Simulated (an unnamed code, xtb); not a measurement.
Final energies of Mo(O)3 (drawn as [O]=[Mo](=[O])=[O]), multiplicity 1 in kcal/mol relative to the start "all coordinates scaled by 1.25", each level at its own relaxed geometry (xtb for GFN2-xTB, else the unnamed code in def2-TZVP with def2 ECPs; the unnamed code runs restricted). A star marks a level that ends at another structure (bonds, symmetry or shape) than B3LYP (VWN5). An optimiser finds the nearest stationary point, so a lower structure may exist.

The structure taken as zero, at B3LYP (VWN5)/def2-TZVP with def2 ECPs:

```xyz
4

Mo     0.2276    -0.1853    -0.2799
O     -1.1778    -1.1182    -0.0219
O     -0.1845     1.3662    -0.8587
O      1.1347    -0.0628     1.1604
```
Charge 0, spin multiplicity 1.

```tsv
start	ends at B3LYP (VWN5) as	GFN2-xTB	PBE	B3LYP (VWN5)
all coordinates scaled by 1.25	same bonds (C3v)	0.0	0.0	0.0
positions of Mo1 and O3 exchanged	formed O–O (bonds: 3 Mo–O, 1 O–O) (Cs)	50.9*	115.2*	89.0
```

* positions of Mo1 and O3 exchanged, GFN2-xTB: lost Mo–O; formed O–O (bonds: 2 Mo–O, 1 O–O) (Cs).
* positions of Mo1 and O3 exchanged, PBE: formed O–O (bonds: 3 Mo–O, 1 O–O) (Cs); against B3LYP (VWN5): Mo–O 1.70/1.83/2.00 against 1.68/1.91 Å; sorted bond angles differing by up to 31°; O–Mo–O–O torsions 0/180° against 110°.
